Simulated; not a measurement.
`C[S][Zn][OH]` + `C=C(N)[TeH]` → `C=C(N)[Te]C` + `[OH][Zn][SH]`  (substitution at a C–S bond)

Isolated molecules relaxed with PBE0-D4/def2-TZVP; ΔE leaves out vibrations. CBS: MP2 limit from def2 TZ/QZ plus the TZ coupled-cluster correction, frozen cores. Functionals use def2-TZVPP. Elements past krypton have def2 core potentials. For Te outer-core shells are correlated without core-valence functions, which leaves a few kJ/mol of doubt a bond. Scalar relativity is left out up to krypton. Each species was taken in one conformer, which may not be the lowest.

(1) Is it downhill or uphill in electronic energy at CCSD(T)/CBS, and by how much? (Best estimate.)

(2) What do these levels give: PBE-D4, r2SCAN-D4, B2PLYP, PBE, r2SCAN, HF/def2-TZVPP, CCSD/def2-TZVPP, MP2/def2-QZVPP, SCS-MP2/def2-QZVPP, HF/CBS(def2), MP2/CBS(def2), CCSD/CBS(def2)? (Best estimate.)

Largest T1 diagnostic among the species: 0.016.

Answers

(1) Computed: Downhill: ΔE = -39.2 kJ/mol.

(2) The program gave: PBE-D4 -30.4, r2SCAN-D4 -32.7, B2PLYP -33.4, PBE -28.4, r2SCAN -32.1, HF/def2-TZVPP -29.1, CCSD/def2-TZVPP -36.3, MP2/def2-QZVPP -42.3, SCS-MP2/def2-QZVPP -38.9, HF/CBS(def2) -29.7, MP2/CBS(def2) -42.9, CCSD/CBS(def2) -38.2 kJ/mol.

In def2-TZVPP, CCSD(T) changes the Hartree–Fock value by −8.2 kJ/mol (the triples alone add −1.0 kJ/mol) and MP2 changes it by −11.9 kJ/mol.

Wall-clock times of runs on species here (5 to 12 atoms): PBE-D4/def2-TZVPP single point (4 runs), 1.6 to 13 s each on 2 to 4 threads; CCSD(T)/def2-TZVPP single point (2 runs), 79 s to 14 min each on 4 threads. They ran on various AMD EPYC, Arm Neoverse and Intel Xeon processors. The hosts were shared with other jobs. The program was a development build.
